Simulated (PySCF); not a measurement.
PySCF input file for C₂H₉FOSi₂, SMILES C[C@H]([SiH3])[Si@H](O)F, PBE/def2-TZVP. Geometry: B3LYP-D3(BJ)/def2-SVP. The structure was generated by enumeration; whether it is a known compound was not checked. The values are those of a single conformer.

```python
import numpy as np
from pyscf import gto, scf, dft, lo
from pyscf.data import radii
from pyscf.prop.polarizability import rks as pol

mol = gto.M(
    atom='''
    C    -0.60614568    1.89055096   -0.87234010
    C    -0.50280597    0.36984370   -0.61463470
    Si   -2.06677753   -0.33941111    0.19445820
    Si    1.03616696   -0.04061926    0.34670669
    O     2.31051542   -0.04790616   -0.71210767
    F     0.87826887   -1.52625283    1.00820730
    H    -1.48250733    2.13742885   -1.49261545
    H     0.28567318    2.27487727   -1.39381054
    H    -0.70478088    2.45450861    0.07015914
    H    -0.39308268   -0.16027688   -1.57952253
    H    -2.14215184    0.08350545    1.62482691
    H    -3.26797655    0.19684312   -0.51374904
    H    -2.08218237   -1.82629085    0.12378409
    H     1.28152583    0.88244699    1.48568267
    H     3.19919731   -0.16546057   -0.35621914
    ''',
    basis='def2-TZVP',
    charge=0,
    spin=0,
    max_memory=1600,
    verbose=4,
)
mf = dft.RKS(mol, xc='pbe').density_fit(auxbasis='def2-universal-jkfit')
mf.grids.level = 3
mf.conv_tol = 1e-10
mf.max_cycle = 100
mf.kernel()
mf.analyze()

# [left out here: the lines that compute and print the populations, bond orders and multipoles]
```

Program output:

```
PySCF version 2.14.0

[INPUT] verbose = 4
[INPUT] num. atoms = 15
[INPUT] num. electrons = 66
[INPUT] charge = 0
[INPUT] spin (= nelec alpha-beta = 2S) = 0
[INPUT] symmetry False subgroup None
[INPUT] Mole.unit = angstrom
[INPUT] Symbol           X                Y                Z      unit          X                Y                Z       unit  Magmom
[INPUT]  1 C     -0.606145680000   1.890550960000  -0.872340100000 AA   -1.145449326788   3.572623538934  -1.648483876476 Bohr   0.0
[INPUT]  2 C     -0.502805970000   0.369843700000  -0.614634700000 AA   -0.950165577096   0.698903301896  -1.161491249654 Bohr   0.0
[INPUT]  3 Si    -2.066777530000  -0.339411110000   0.194458200000 AA   -3.905643492105  -0.641394041535   0.367472740676 Bohr   0.0
[INPUT]  4 Si     1.036166960000  -0.040619260000   0.346706690000 AA    1.958071773723  -0.076759276783   0.655180689654 Bohr   0.0
[INPUT]  5 O      2.310515420000  -0.047906160000  -0.712107670000 AA    4.366241350384  -0.090529522080  -1.345688467502 Bohr   0.0
[INPUT]  6 F      0.878268870000  -1.526252830000   1.008207300000 AA    1.659687628031  -2.884199845542   1.905235673787 Bohr   0.0
[INPUT]  7 H     -1.482507330000   2.137428850000  -1.492615450000 AA   -2.801532831360   4.039155137244  -2.820634409794 Bohr   0.0
[INPUT]  8 H      0.285673180000   2.274877270000  -1.393810540000 AA    0.539844071334   4.298895007298  -2.633920190132 Bohr   0.0
[INPUT]  9 H     -0.704780880000   2.454508610000   0.070159140000 AA   -1.331842841030   4.638349043287   0.132581559735 Bohr   0.0
[INPUT] 10 H     -0.393082680000  -0.160276880000  -1.579522530000 AA   -0.742818609510  -0.302879407300  -2.984864989280 Bohr   0.0
[INPUT] 11 H     -2.142151840000   0.083505450000   1.624826910000 AA   -4.048080294833   0.157802430409   3.070477859723 Bohr   0.0
[INPUT] 12 H     -3.267976550000   0.196843120000  -0.513749040000 AA   -6.175580661001   0.371979586305  -0.970844982358 Bohr   0.0
[...]
pop of  0 C 3py           0.00215
pop of  0 C 3pz           0.00169
pop of  0 C 4px           0.00058
pop of  0 C 4py           0.00054
pop of  0 C 4pz           0.00031
pop of  0 C 3dxy          0.00053
pop of  0 C 3dyz          0.00063
pop of  0 C 3dz^2         0.00066
pop of  0 C 3dxz          0.00070
pop of  0 C 3dx2-y2       0.00095
pop of  0 C 4dxy          0.00016
pop of  0 C 4dyz          0.00025
pop of  0 C 4dz^2         0.00005
pop of  0 C 4dxz          0.00028
pop of  0 C 4dx2-y2       0.00018
pop of  0 C 4f-3          0.00032
pop of  0 C 4f-2          0.00007
pop of  0 C 4f-1          0.00042
pop of  0 C 4f+0          0.00023
pop of  0 C 4f+1          0.00004
pop of  0 C 4f+2          0.00068
pop of  0 C 4f+3          0.00004
pop of  1 C 1s            1.99986
pop of  1 C 2s            1.08581
pop of  1 C 3s            0.00106
pop of  1 C 4s            0.00312
pop of  1 C 5s            0.00029
pop of  1 C 2px           1.22922
pop of  1 C 2py           1.04994
pop of  1 C 2pz           1.16789
pop of  1 C 3px           0.00134
pop of  1 C 3py           0.00131
pop of  1 C 3pz           0.00155
pop of  1 C 4px           0.00161
pop of  1 C 4py           0.00061
pop of  1 C 4pz           0.00063
pop of  1 C 3dxy          0.00069
pop of  1 C 3dyz          0.00117
pop of  1 C 3dz^2         0.00030
pop of  1 C 3dxz          0.00105
pop of  1 C 3dx2-y2       0.00085
pop of  1 C 4dxy          0.00018
pop of  1 C 4dyz          0.00040
pop of  1 C 4dz^2         0.00046
pop of  1 C 4dxz          0.00018
pop of  1 C 4dx2-y2       0.00036
pop of  1 C 4f-3          0.00039
pop of  1 C 4f-2          0.00007
pop of  1 C 4f-1          0.00048
pop of  1 C 4f+0          0.00027
pop of  1 C 4f+1          0.00009
pop of  1 C 4f+2          0.00062
pop of  1 C 4f+3          0.00010
pop of  2 Si 1s           1.99998
pop of  2 Si 2s           1.99955
pop of  2 Si 3s           1.09295
pop of  2 Si 4s           0.00312
pop of  2 Si 5s           0.00025
pop of  2 Si 2px          1.99978
pop of  2 Si 2py          1.99978
pop of  2 Si 2pz          1.99978
pop of  2 Si 3px          0.75726
pop of  2 Si 3py          0.83801
pop of  2 Si 3pz          0.82774
pop of  2 Si 4px          0.00674
pop of  2 Si 4py          0.00710
pop of  2 Si 4pz          0.00741
pop of  2 Si 5px          0.00081
pop of  2 Si 5py          0.00059
pop of  2 Si 5pz          0.00059
pop of  2 Si 6px          0.00011
pop of  2 Si 6py          0.00008
pop of  2 Si 6pz          0.00008
pop of  2 Si 3dxy         0.00349
pop of  2 Si 3dyz         0.00290
pop of  2 Si 3dz^2        0.00622
pop of  2 Si 3dxz         0.00400
pop of  2 Si 3dx2-y2      0.00633
pop of  2 Si 4dxy         0.00087
pop of  2 Si 4dyz         0.00041
pop of  2 Si 4dz^2        0.00219
pop of  2 Si 4dxz         0.00146
pop of  2 Si 4dx2-y2      0.00262
pop of  2 Si 4f-3         0.00068
pop of  2 Si 4f-2         0.00011
pop of  2 Si 4f-1         0.00038
pop of  2 Si 4f+0         0.00056
pop of  2 Si 4f+1         0.00005
pop of  2 Si 4f+2         0.00023
pop of  2 Si 4f+3         0.00008
pop of  3 Si 1s           1.99998
pop of  3 Si 2s           1.99958
pop of  3 Si 3s           0.92881
pop of  3 Si 4s           0.00620
pop of  3 Si 5s           0.00049
pop of  3 Si 2px          1.99980
pop of  3 Si 2py          1.99979
pop of  3 Si 2pz          1.99980
pop of  3 Si 3px          0.58746
pop of  3 Si 3py          0.52322
pop of  3 Si 3pz          0.64437
pop of  3 Si 4px          0.00671
pop of  3 Si 4py          0.01251
pop of  3 Si 4pz          0.01243
pop of  3 Si 5px          0.00189
pop of  3 Si 5py          0.00163
pop of  3 Si 5pz          0.00167
pop of  3 Si 6px          0.00022
pop of  3 Si 6py          0.00016
pop of  3 Si 6pz          0.00018
pop of  3 Si 3dxy         0.01423
pop of  3 Si 3dyz         0.01407
pop of  3 Si 3dz^2        0.00942
pop of  3 Si 3dxz         0.00894
pop of  3 Si 3dx2-y2      0.00963
pop of  3 Si 4dxy         0.00195
pop of  3 Si 4dyz         0.00467
pop of  3 Si 4dz^2        0.00204
pop of  3 Si 4dxz         0.00328
pop of  3 Si 4dx2-y2      0.00387
pop of  3 Si 4f-3         0.00062
pop of  3 Si 4f-2         0.00100
pop of  3 Si 4f-1         0.00064
pop of  3 Si 4f+0         0.00020
pop of  3 Si 4f+1         0.00044
pop of  3 Si 4f+2         0.00106
pop of  3 Si 4f+3         0.00074
pop of  4 O 1s            1.99993
pop of  4 O 2s            1.63905
pop of  4 O 3s            0.00307
pop of  4 O 4s            0.00116
pop of  4 O 5s            0.00011
pop of  4 O 2px           1.42342
pop of  4 O 2py           1.85826
pop of  4 O 2pz           1.76885
pop of  4 O 3px           0.00414
pop of  4 O 3py           0.00498
pop of  4 O 3pz           0.00377
pop of  4 O 4px           0.00067
pop of  4 O 4py           0.00020
pop of  4 O 4pz           0.00088
pop of  4 O 3dxy          0.00022
pop of  4 O 3dyz          0.00234
pop of  4 O 3dz^2         0.00262
pop of  4 O 3dxz          0.00455
pop of  4 O 3dx2-y2       0.00203
pop of  4 O 4dxy          0.00007
pop of  4 O 4dyz          0.00026
pop of  4 O 4dz^2         0.00031
pop of  4 O 4dxz          0.00045
pop of  4 O 4dx2-y2       0.00025
pop of  4 O 4f-3          0.00023
pop of  4 O 4f-2          0.00003
pop of  4 O 4f-1          0.00001
pop of  4 O 4f+0          0.00008
pop of  4 O 4f+1          0.00009
pop of  4 O 4f+2          0.00042
pop of  4 O 4f+3          0.00036
pop of  5 F 1s            1.99995
pop of  5 F 2s            1.85230
pop of  5 F 3s            0.00258
pop of  5 F 4s            0.00050
pop of  5 F 5s            0.00007
pop of  5 F 2px           1.91409
pop of  5 F 2py           1.80517
pop of  5 F 2pz           1.90054
pop of  5 F 3px           0.00232
pop of  5 F 3py           0.00098
pop of  5 F 3pz           0.00197
pop of  5 F 4px           0.00016
pop of  5 F 4py           0.00087
pop of  5 F 4pz           0.00028
pop of  5 F 3dxy          0.00147
pop of  5 F 3dyz          0.00246
pop of  5 F 3dz^2         0.00100
pop of  5 F 3dxz          0.00031
pop of  5 F 3dx2-y2       0.00237
pop of  5 F 4dxy          0.00025
pop of  5 F 4dyz          0.00044
pop of  5 F 4dz^2         0.00018
pop of  5 F 4dxz          0.00006
pop of  5 F 4dx2-y2       0.00045
pop of  5 F 4f-3          0.00006
pop of  5 F 4f-2          0.00002
pop of  5 F 4f-1          0.00004
pop of  5 F 4f+0          0.00003
pop of  5 F 4f+1          0.00000
pop of  5 F 4f+2          0.00007
pop of  5 F 4f+3          0.00004
pop of  6 H 1s            0.87351
pop of  6 H 2s            0.00354
pop of  6 H 3s            0.00246
pop of  6 H 2px           0.00035
pop of  6 H 2py           0.00013
pop of  6 H 2pz           0.00023
pop of  7 H 1s            0.87210
pop of  7 H 2s            0.00384
pop of  7 H 3s            0.00247
pop of  7 H 2px           0.00037
pop of  7 H 2py           0.00018
pop of  7 H 2pz           0.00019
pop of  8 H 1s            0.87822
pop of  8 H 2s            0.00343
pop of  8 H 3s            0.00244
pop of  8 H 2px           0.00008
pop of  8 H 2py           0.00025
pop of  8 H 2pz           0.00040
pop of  9 H 1s            0.85109
pop of  9 H 2s            0.00398
pop of  9 H 3s            0.00250
pop of  9 H 2px           0.00021
pop of  9 H 2py           0.00015
pop of  9 H 2pz           0.00045
pop of  10 H 1s           1.07650
pop of  10 H 2s           0.00290
pop of  10 H 3s           0.00059
pop of  10 H 2px          0.00004
pop of  10 H 2py          0.00026
pop of  10 H 2pz          0.00290
pop of  11 H 1s           1.07590
pop of  11 H 2s           0.00281
pop of  11 H 3s           0.00057
pop of  11 H 2px          0.00197
pop of  11 H 2py          0.00043
pop of  11 H 2pz          0.00073
pop of  12 H 1s           1.06454
pop of  12 H 2s           0.00334
pop of  12 H 3s           0.00047
pop of  12 H 2px          0.00005
pop of  12 H 2py          0.00320
pop of  12 H 2pz          0.00002
pop of  13 H 1s           1.12376
pop of  13 H 2s           0.00353
pop of  13 H 3s           0.00153
pop of  13 H 2px          0.00038
pop of  13 H 2py          0.00169
pop of  13 H 2pz          0.00282
pop of  14 H 1s           0.63020
pop of  14 H 2s           0.00689
pop of  14 H 3s           0.00623
pop of  14 H 2px          0.00063
pop of  14 H 2py          0.00155
pop of  14 H 2pz          0.00143
 [note: PySCF takes these on meta-Lowdin orbitals]
 ** Mulliken atomic charges  **
charge of    0C =     -0.33585
charge of    1C =     -0.55190
charge of    2Si =      0.42569
charge of    3Si =      1.19633
charge of    4O =     -0.72282
charge of    5F =     -0.49104
charge of    6H =      0.11978
charge of    7H =      0.12085
charge of    8H =      0.11518
charge of    9H =      0.14161
charge of   10H =     -0.08318
charge of   11H =     -0.08240
charge of   12H =     -0.07161
charge of   13H =     -0.13371
charge of   14H =      0.35308
Dipole moment(X, Y, Z, Debye):  1.02853,  1.36223, -0.48652
Mulliken charges [-0.3955 -0.1904  0.1114  0.5639 -0.477  -0.2912  0.1303  0.1379  0.1286
  0.1057 -0.0241 -0.029  -0.0144 -0.0687  0.3124] spin [0. 0. 0. 0. 0. 0. 0. 0. 0. 0. 0. 0. 0. 0. 0.]
lowdin charges [-0.3199 -0.4689  0.2432  0.0202 -0.0922  0.0082  0.1251  0.1274  0.1274
  0.174  -0.0277 -0.0291 -0.0254 -0.0405  0.178 ] spin [0. 0. 0. 0. 0. 0. 0. 0. 0. 0. 0. 0. 0. 0. 0.]
meta_lowdin charges [-0.3358 -0.5519  0.4257  1.1963 -0.7228 -0.491   0.1198  0.1209  0.1152
  0.1416 -0.0832 -0.0824 -0.0716 -0.1337  0.3531] spin [0. 0. 0. 0. 0. 0. 0. 0. 0. 0. 0. 0. 0. 0. 0.]
IAO charges [-0.4194 -0.6887  0.5577  1.3491 -0.7686 -0.5243  0.1484  0.1498  0.1436
  0.1698 -0.1104 -0.1095 -0.0982 -0.1704  0.3709] spin [0. 0. 0. 0. 0. 0. 0. 0. 0. 0. 0. 0. 0. 0. 0.]
bond order C1-C2: Mayer 0.961, Wiberg (Lowdin) 1.256
bond order C1-Si3: Mayer 0.029, Wiberg (Lowdin) 0.166
bond order C2-Si3: Mayer 0.980, Wiberg (Lowdin) 1.124
bond order C1-Si4: Mayer 0.054, Wiberg (Lowdin) 0.178
bond order C2-Si4: Mayer 0.981, Wiberg (Lowdin) 1.084
bond order Si3-Si4: Mayer 0.064, Wiberg (Lowdin) 0.189
bond order Si4-O5: Mayer 1.251, Wiberg (Lowdin) 1.706
bond order Si4-F6: Mayer 1.114, Wiberg (Lowdin) 1.678
bond order C1-H7: Mayer 0.958, Wiberg (Lowdin) 0.898
bond order C1-H8: Mayer 0.959, Wiberg (Lowdin) 0.897
bond order C1-H9: Mayer 0.965, Wiberg (Lowdin) 0.900
bond order C2-H10: Mayer 0.886, Wiberg (Lowdin) 0.773
bond order Si3-H11: Mayer 0.942, Wiberg (Lowdin) 0.947
bond order Si3-H12: Mayer 0.940, Wiberg (Lowdin) 0.941
bond order Si3-H13: Mayer 0.948, Wiberg (Lowdin) 0.949
bond order Si4-H14: Mayer 0.911, Wiberg (Lowdin) 0.895
bond order Si4-H15: Mayer 0.032, Wiberg (Lowdin) 0.107
bond order O5-H15: Mayer 0.879, Wiberg (Lowdin) 1.017
dipole / D [ 1.0285  1.3622 -0.4865] traceless quadrupole (Buckingham) / D A [[ 7.0775 -0.0513  2.8808]
 [-0.0513 -3.8642  1.8045]
 [ 2.8808  1.8045 -3.2133]]
ESP charges [-0.5881  0.1257  0.0211  0.5633 -0.6637 -0.2784  0.1554  0.1609  0.1569
  0.0935 -0.0253 -0.0307 -0.027  -0.1077  0.4441]
Isotropic polarizability 80.663481368
Polarizability anisotropy 15.9743646986
```

The run converged.

Cost: roughly 2.4 core-minutes.
